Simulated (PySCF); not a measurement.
These 2 structures share the formula CH6GeOSi. The calculation used PBE0-D3(BJ)/def2-SVP geometry optimisation, gas phase (PySCF 2.14.0). Energies are electronic, without zero-point or thermal terms, for one conformer each. No frequencies were run at this level. Point groups hold within 0.08 Å.

Task: Order them by energy at this level, lowest first, and give relative energies in kcal/mol.
A. `[O:1]=[CH:2][SiH2:3][GeH3:4]` with O1–C2–Si3–Ge4 1°
B. `[SiH2]1[GeH2][O]C1`

Result: B (0.0), A (7.0).

As drawn, the lower has a four-membered ring, which the higher lacks; the higher has a C=O bond, which the lower lacks.

```csv
SMILES,E (Eh),E rel (kcal/mol),dipole (D),point group,"A, B, C (MHz)"
C1[O][GeH2][SiH2]1,-2482.46266,0.0,1.77,Cs,"5921, 3065, 2153"
O=C[SiH2][GeH3],-2482.45155,7.0,1.87,Cs,"5991, 1831, 1452"
```

Task: How do the relative energies change in single points at B3LYP/pcSseg-2 (no added dispersion term) on the same geometries?

Result: 
```json
{"SMILES": "C1[O][GeH2][SiH2]1", "PBE0-D3(BJ)/def2-SVP (kcal/mol)": "0.0", "B3LYP/pcSseg-2 (kcal/mol)": "0.0", "shift": "0.0"}
{"SMILES": "O=C[SiH2][GeH3]", "PBE0-D3(BJ)/def2-SVP (kcal/mol)": "7.0", "B3LYP/pcSseg-2 (kcal/mol)": "5.7", "shift": "-1.3"}
```

Each column counts from its own lowest isomer. The order is unchanged; the largest shift is 1.3 kcal/mol.

Wall time of the runs with 10 atoms in the input: PBE0-D3(BJ)/def2-SVP geometry optimisation (2 runs), 26 to 29 s each; B3LYP/pcSseg-2 NMR shielding (2 runs), 33 to 36 s each. They ran on one thread of Arm Neoverse V1 or Arm Neoverse V2 (where recorded). The times give a sense of scale, and aren't a controlled comparison. Some hosts were shared with other jobs.
